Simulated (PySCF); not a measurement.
Electrostatic solvation of a mixed set.

Computed with PySCF at PBE0/pcSseg-1, non-relativistic, each on one gas-phase PBE0-D3(BJ)/def2-SVP geometry that isn't relaxed in the solvent. The solvent is an IEF-PCM continuum (van der Waals radii × 1.2). The model holds no explicit solvent molecules, cavitation or dispersion. Spin–orbit coupling is left out although an atom past zinc is present.

Question: Order them by E(solvent) − E(gas) in chloroform (ε = 4.711), most negative first (kcal/mol).
A. `[CH3:1][CH:2]([CH3:3])[O:4][SiH2:5][C:6]([CH3:7])([CH3:8])[CH3:9]` with C1–C2–O4–Si5 -156°, C2–O4–Si5–C6 166°
B. `FC(F)(F)SC([SiH3])([SiH3])[SiH3]`
C. `[CH:1]#[C:2][GeH2:3][CH:4]=[O:5]` with C2–Ge3–C4–O5 -166°
D. `[CH3:1][S:2](=[O:3])(=[O:4])[c:5]1[cH:6][cH:7][cH:8][n:9][cH:10]1` with C1–S2–C5–C6 95°

Answer: D (-8.7), C (-3.6), A (-1.5), B (-0.9).

```
                          SMILES  charge  ΔE (kcal/mol)  polarisation term (kcal/mol)  HOMO shift (eV)  dipole gas (D)  dipole solvent (D)  atoms
              CS(=O)(=O)c1cccnc1       0           -8.7                          -9.8            +0.02            4.60                5.54     17
               C#[C][GeH2][CH]=O       0           -3.6                          -4.0            +0.04            2.22                2.60      9
            CC(C)O[SiH2]C(C)(C)C       0           -1.5                          -1.6            +0.03            0.53                0.66     27
FC(F)(F)SC([SiH3])([SiH3])[SiH3]       0           -0.9                          -1.0            +0.05            1.59                1.97     18
```

The polarisation term is half the interaction of the solute with the induced surface charges.

Run times: 8 timed runs behind this (PBE0/pcSseg-1 NMR shielding; inputs of 9 to 27 atoms) took 11 s to 1.9 min of wall time each (median 88 s), on one thread of Arm Neoverse N1 or Arm Neoverse V1 (where recorded). Some hosts were shared, so the times are rough.
